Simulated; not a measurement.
The nobelium ion No14+, 88 electrons, occupied as [Hg] 5f7 6p1 (the NIST ground configuration).

Method: scalar-relativistic Kohn-Sham, exchange-only LDA, spin-polarised, spherical densities, point nucleus; open shells are filled with parallel spins first (spin-orbit coupling, left out, can overturn this in heavy ions); computed with a radial shooting solver on a logarithmic mesh with Libxc functionals.

Energy parts (eV):
total: -993377.12
kinetic: 1236647.36
electron-nucleus: -2555105.39
Hartree: 339607.67
exchange: -14526.76

Orbitals (lengths in bohr, moments of r in powers of bohr; <r^-3> diverges for s and p1/2; r(max) is where P^2 peaks; r(90%) holds 90 % of the orbital's charge):
\begin{tabular}{lrrrrrr}
orbital & occ. & eigenvalue (eV) & r(max) & <r^-3> & r(90%) & <r> \\ \hline
1s up & 1 & -150638.2 & 0.006602 & - & 0.0217 & 0.01158 \\
1s down & 1 & -150638.1 & 0.006602 & - & 0.0217 & 0.01158 \\
2s up & 1 & -29567.95 & 0.04074 & - & 0.0764 & 0.04859 \\
2s down & 1 & -29567.80 & 0.04074 & - & 0.0764 & 0.04859 \\
2p up & 3 & -23521.99 & 0.03614 & 74790 & 0.0770 & 0.04693 \\
2p down & 3 & -23521.82 & 0.03614 & 74790 & 0.0770 & 0.04693 \\
3s up & 1 & -7901.628 & 0.1164 & - & 0.185 & 0.1259 \\
3s down & 1 & -7900.005 & 0.1164 & - & 0.185 & 0.1259 \\
3p up & 3 & -6264.480 & 0.1222 & 18910 & 0.199 & 0.1329 \\
3p down & 3 & -6262.757 & 0.1222 & 18910 & 0.199 & 0.1329 \\
3d up & 5 & -5082.225 & 0.1004 & 1884 & 0.188 & 0.1216 \\
3d down & 5 & -5080.801 & 0.1004 & 1885 & 0.188 & 0.1216 \\
4s up & 1 & -2323.540 & 0.2580 & - & 0.386 & 0.2698 \\
4s down & 1 & -2322.298 & 0.2580 & - & 0.386 & 0.2698 \\
4p up & 3 & -1791.674 & 0.2816 & 5258 & 0.427 & 0.2960 \\
4p down & 3 & -1790.492 & 0.2816 & 5257 & 0.426 & 0.2959 \\
4d up & 5 & -1341.384 & 0.2839 & 487.2 & 0.450 & 0.3055 \\
4d down & 5 & -1340.071 & 0.2839 & 487.3 & 0.450 & 0.3054 \\
4f up & 7 & -892.2598 & 0.2415 & 113.1 & 0.450 & 0.2940 \\
4f down & 7 & -890.4986 & 0.2416 & 113.2 & 0.450 & 0.2938 \\
5s up & 1 & -743.3135 & 0.5215 & - & 0.761 & 0.5415 \\
5s down & 1 & -738.2171 & 0.5206 & - & 0.759 & 0.5401 \\
5p up & 3 & -569.3819 & 0.5859 & 1423 & 0.868 & 0.6136 \\
5p down & 3 & -563.2330 & 0.5845 & 1436 & 0.866 & 0.6118 \\
5d up & 5 & -409.9469 & 0.6473 & 115.7 & 0.996 & 0.6929 \\
5d down & 5 & -403.0885 & 0.6453 & 116.9 & 0.993 & 0.6907 \\
6s up & 1 & -301.4022 & 1.025 & - & 1.47 & 1.057 \\
6s down & 1 & -294.2059 & 1.025 & - & 1.47 & 1.061 \\
5f up & 7 & -257.8472 & 0.7365 & 19.53 & 1.23 & 0.8286 \\
5f down & 0 & -250.5088 & 0.7332 & 19.71 & 1.23 & 0.8277 \\
6p up & 1 & -245.8147 & 1.178 & 389.7 & 1.68 & 1.212 \\
6p down & 0 & -239.3115 & 1.181 & 380.9 & 1.70 & 1.220 \\
\end{tabular}

The highest occupied level is 6p up at -245.81 eV. The configuration is held as typed, so some empty levels lie below it. Summed over all electrons, <r^2> = 21.78 bohr^2, which gives a Langevin (diamagnetic) susceptibility term of -17.3 x 10^-6 cm^3/mol. For comparison, the ionisation energy in NIST's Atomic Spectra Database is 285 eV (theoretical). In exact Kohn-Sham theory the highest level is minus the ionisation energy, but local and semilocal functionals leave it too shallow, through self-interaction and a potential that decays too fast; potentials with the right tail come closer. The density falls to 0.001 e/bohr^3 at r = 2.25 bohr. Spin moment in Bohr magnetons: 8.

The calculation behind this took 0.35 s (wall time) on one thread (processor not recorded).
